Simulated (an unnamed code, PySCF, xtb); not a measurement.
Reaction R1 + R2 → P1 + P2, each structure at its B3LYP-D3(BJ)/def2-SVP stationary point, reached from a drawn start (curvature not checked).
P1, C8H8 (SMILES C=Cc1ccccc1) (charge 0, multiplicity 1):
```xyz
16

C     -2.7678    -0.7475    -0.2880
C     -1.8997     0.2659    -0.1580
C     -0.4357     0.1794    -0.0302
C      0.2632    -1.0437    -0.0293
C      1.6503    -1.0746     0.0944
C      2.3769     0.1156     0.2204
C      1.7000     1.3370     0.2215
C      0.3098     1.3656     0.0974
H     -3.8403    -0.5590    -0.3752
H     -2.4513    -1.7937    -0.3127
H     -2.2976     1.2871    -0.1420
H     -0.2858    -1.9824    -0.1265
H      2.1722    -2.0347     0.0928
H      3.4648     0.0880     0.3172
H      2.2563     2.2725     0.3193
H     -0.2155     2.3246     0.0987
```
R1, C2H4 (SMILES C=C) (charge 0, multiplicity 1):
```xyz
6

C      0.00000     0.00000     0.66642
C      0.00000     0.00000    -0.66642
H      0.00000     0.93107     1.24200
H      0.00000    -0.93107     1.24200
H      0.00000     0.93107    -1.24200
H      0.00000    -0.93107    -1.24200
```
R2, C6H6 (SMILES c1ccccc1) (charge 0, multiplicity 1):
```
atom    x (Å)    y (Å)   z (Å)
----  -------  -------  ------
C      0.0000   1.3983  0.0000
C      1.2109   0.6991  0.0000
C      1.2109  -0.6991  0.0000
C      0.0000  -1.3983  0.0000
C     -1.2109  -0.6991  0.0000
C     -1.2109   0.6991  0.0000
H      0.0000   2.4911  0.0000
H      2.1574   1.2456  0.0000
H      2.1574  -1.2456  0.0000
H      0.0000  -2.4911  0.0000
H     -2.1574  -1.2456  0.0000
H     -2.1574   1.2456  0.0000
```
P2: H2 (SMILES [H][H]), charge 0, multiplicity 1.

```csv
level,reaction energy (kcal/mol),"minus MP2/CBS(cc-pVTZ, cc-pVQZ) + ΔCCSD(T)/cc-pVDZ"
GFN1-xTB,12.93,5.65
GFN2-xTB,5.81,-1.48
HF/cc-pVDZ,14.38,7.10
HF/cc-pVTZ,14.65,7.37
HF/cc-pVQZ,14.74,7.45
SVWN5/def2-TZVPP,3.51,-3.77
PBE/def2-TZVPP,7.28,0.00
PBE-D3(BJ)/def2-TZVPP,5.46,-1.82
PBE-D4/def2-TZVPP,5.17,-2.11
BLYP/def2-TZVPP,9.78,2.49
BLYP-D3(BJ)/def2-TZVPP,6.07,-1.21
BLYP-D4/def2-TZVPP,5.54,-1.74
r2SCAN/def2-TZVPP,6.54,-0.74
r2SCAN-D3(BJ)/def2-TZVPP,5.83,-1.45
r2SCAN-D4/def2-TZVPP,5.84,-1.44
B3LYP/def2-TZVPP,10.20,2.92
B3LYP-D3(BJ)/def2-TZVPP,7.13,-0.15
B3LYP-D4/def2-TZVPP,6.94,-0.35
PBE0/def2-TZVPP,8.45,1.17
PBE0-D3(BJ)/def2-TZVPP,6.73,-0.55
PBE0-D4/def2-TZVPP,6.56,-0.72
M06-2X/def2-TZVPP,7.37,0.09
wB97X-V/def2-TZVPP,8.39,1.11
wB97M-V/def2-TZVPP,8.43,1.15
MP2/cc-pVDZ,5.17,-2.11
MP2/cc-pVTZ,5.13,-2.15
MP2/cc-pVQZ,5.03,-2.26
"MP2/CBS(cc-pVTZ, cc-pVQZ)",4.89,-2.40
SCS-MP2/cc-pVDZ,7.08,-0.21
SCS-MP2/cc-pVTZ,7.18,-0.10
SCS-MP2/cc-pVQZ,7.13,-0.15
CCSD/cc-pVDZ,9.25,1.97
CCSD(T)/cc-pVDZ,7.57,0.28
"MP2/CBS(cc-pVTZ, cc-pVQZ) + ΔCCSD(T)/cc-pVDZ",7.28,0.00
```

 The comparison column counts from a level with limits of its own.

P less R. No zero-point or thermal terms. One arrangement of each flexible species, with no search for the lowest.

Frozen-core correlation throughout. CBS: X⁻³ extrapolation of the correlation energy, Hartree–Fock from the larger set.

The values were computed with the unnamed code with Gaussian orbitals; PySCF for M06-2X and the D3/D4 terms; xtb for the GFN methods. No computed number here is a measurement.
